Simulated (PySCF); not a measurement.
## Diatomics of Se with the alkali metals

PBE0 with triple-zeta basis sets in PySCF, for the lowest determinant that a PBE0 search found; no spin–orbit coupling. De refers to high-spin ground-configuration atoms. A positive dipole means M(−)Se(+).

```csv
M,basis,state (unpaired electrons),Re (Å),ωe (cm⁻¹),De (eV),μ (D)
Li,x2c-TZVPPall,doublet (π ↑),2.271,516,2.85,-6.86
Na,def2-TZVPP,doublet (π ↑),2.605,270,2.38,-8.29
K,def2-TZVPP,doublet (π ↑),2.967,195,2.48,-10.37
Rb,def2-TZVPP,doublet (π ↑),3.128,149,2.42,-10.98
Cs,def2-TZVPP,doublet (π ↑),3.210,134,2.62,-10.69
Fr,cc-pVTZ-X2C/cc-pVTZ-DK,doublet (π ↑),3.257,123,2.46,-10.29
```

The shortest bond is that of LiSe (2.271 Å), the longest that of FrSe (3.257 Å).

The rows differ in basis set, which adds steps of its own.

Down a group the atoms grow and get heavier, so bonds lengthen and wavenumbers fall; this series shows no clear exception.

These are scalar-relativistic numbers at best; spin–orbit coupling would shift them, the dissociation energy most. States were picked by a PBE0 search and need not be the measured ground states.
